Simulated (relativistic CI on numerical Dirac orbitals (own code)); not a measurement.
## Lr⁶⁴⁺: q coefficients and field-shift factors

Computed by Dirac-Coulomb-Breit CI, KLI orbitals optimised for each configuration, derivatives by finite differences, unscaled Slater integrals, QED left out (own radial code, finite nucleus).

Configurations in the expansion (outside the closed core [Ar] 3d10): 4s²4p⁶4d³, 4s²4p⁶4d²4f, 4s²4p⁵4d⁴, 4s²4p⁶4d4f², 4s4p⁶4d⁴, 4p⁶4d⁵, 4s²4p⁶4d4f5s, 4s²4p⁶4d²5s. Levels of other configurations are missing.

With x = (α/α₀)² − 1 an excitation energy changes as ω = ω₀ + qx; K = 2q/ω₀ is the relative enhancement. Terms are leading LS components, so labels can repeat. The field-shift factor is F = δν/δ⟨r²⟩ for the transition from the lowest level.

Lowest level 4s²4p⁶4d³ ²D3/2.

```csv
Level,ω₀ (cm⁻¹),q (cm⁻¹),K,F (GHz/fm²)
4s²4p⁶4d³ ⁴F5/2,799339,882900,2.21,133
4s²4p⁶4d³ ⁴P3/2,826515,881600,2.13,132
4s²4p⁶4d³ ²H9/2,855382,877200,2.05,136
4s²4p⁶4d³ ⁴P1/2,855681,882400,2.06,130
4s²4p⁶4d³ ²G7/2,857491,882800,2.06,133
4s²4p⁶4d³ ²D5/2,982243,892400,1.82,134
4s²4p⁶4d³ ⁴F7/2,1642809,1.764e+06,2.15,266
4s²4p⁶4d³ ⁴F9/2,1672852,1.765e+06,2.11,269
4s²4p⁶4d³ ⁴P3/2,1690980,1.769e+06,2.09,263
4s²4p⁶4d³ ²P1/2,1707750,1.769e+06,2.07,264
4s²4p⁶4d³ ⁴P5/2,1708872,1.765e+06,2.07,260
4s²4p⁶4d³ ²H11/2,1723379,1.762e+06,2.04,272
4s²4p⁶4d³ ²F7/2,1763557,1.764e+06,2,265
```

At this charge energies of transitions that change n are usually good to better than 1 %, and those within a shell (Δn = 0) to a few per cent.
